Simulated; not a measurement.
Reactions of `CB(O)F`.

Computed with an electronic-structure code on PBE0-D4/def2-TZVP structures; ΔE is electronic, products minus reactants. CCSD(T)/CBS is the MP2 limit (def2-TZVPP, def2-QZVPP) plus CCSD(T) − MP2 in def2-TZVPP, frozen cores. This one scheme is used for every species, atoms too. DFT in def2-TZVPP. No spin–orbit coupling; open shells (•) take unrestricted orbitals. Spin–orbit coupling would lower the free atoms: a little for Cl. def2 core potentials past Kr. Bonds to Sn are less sure, by a few kJ/mol each and by 10 to 20 or more in all where they break to atoms, as the def2 sets lack core-valence functions. One conformer a species, not always the lowest.

```tsv
reaction	ωB97X-V (eV)
`CB(O)F` + SiH₄ → `CB(O)[SiH3]` + H–F	1.88
`CB(O)F` + `O[SiH2]C[SiH](O)O` → `CB(O)O` + `O[SiH](O)C[SiH2]F`	-0.13
`CB(O)F` + `CC#CO` → `CC#COC` + `OBF`	0.93
`CB(O)F` + `[OH][Sn][SH]` → `C[S][Sn][OH]` + `OBF`	0.72
`CB(O)F` + NH₃ → `CB(N)O` + H–F	0.52
`CB(O)F` + `C=N` → `C=NB(O)F` + CH₄	-0.52
`CB(O)F` + `C=N` → `C=NB(C)F` + H₂O	0.71
`CB(O)F` + `CNC` → `CN(C)B(O)F` + CH₄	-0.96
`CB(O)F` + `O[SiH3]` → `CB(F)O[SiH3]` + H₂O	0.02
`CB(O)F` + Cl• → `CB([O])F`• + HCl	0.60
```

(1) Give the CCSD(T)/CBS values in the same order. (Estimate.)

Largest T1 diagnostic: 0.018, for `CB([O])F`•.

Results:

(1) Computed: 1.81, -0.15, 0.97, 0.69, 0.45, -0.51, 0.68, -0.99, -0.03, 0.72 eV.

Wall times of runs on species here: PBE0-D4/def2-TZVP vibrational analysis (22 runs), 0.8 s to 3.3 min each. They ran on 2 to 4 threads of various AMD EPYC, Arm Neoverse and Intel Xeon processors (where recorded), plus one NVIDIA H100 GPU for one of the runs. Some shared hosts and GPUs; development build.
